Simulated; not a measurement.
Polarisability of the lithium ion Li+, [He], at imaginary frequency. All-electron calculation, scalar-relativistic Kohn-Sham, LDA (Slater exchange, Perdew-Wang correlation), spin-polarised, spherical densities, finite nucleus; Fermi nuclear charge, rms radius 2.444 fm. Program: a radial shooting solver on a logarithmic mesh with Libxc functionals. Response by self-consistent Sternheimer equations with the Hartree and adiabatic LDA kernel, the relativistic mass of each level held fixed and spin-orbit coupling left out.

| w (hartree) | alpha1(iw) (bohr^3) | alpha2(iw) (bohr^5) |
|---|---|---|
| 0.00266 | 0.2150 | 0.1429 |
| 0.0143 | 0.2150 | 0.1429 |
| 0.0360 | 0.2149 | 0.1429 |
| 0.0697 | 0.2148 | 0.1429 |
| 0.118 | 0.2145 | 0.1427 |
| 0.186 | 0.2138 | 0.1424 |
| 0.280 | 0.2122 | 0.1417 |
| 0.413 | 0.2091 | 0.1403 |
| 0.605 | 0.2028 | 0.1373 |
| 0.892 | 0.1905 | 0.1314 |
| 1.35 | 0.1671 | 0.1195 |
| 2.12 | 0.1280 | 0.09744 |
| 3.59 | 0.07656 | 0.06343 |
| 6.94 | 0.03034 | 0.02723 |
| 17.5 | 0.005969 | 0.005581 |

Static values: alpha1 = 0.2150 bohr^3 (0.03186 angstrom^3; uncoupled 0.2298), alpha2 = 0.1429 bohr^5, alpha3 = 0.2338 bohr^7. C6 = 0.09112, C8 = 0.3327, triple-dipole C9 = 0.01437 atomic units. One-pole (London) frequency 4 C6 / (3 alpha1^2) = 2.629 hartree, against 2.190 for minus the highest occupied eigenvalue.

Cost: the calculation behind this took 0.11 s of wall time on one thread (processor not recorded).
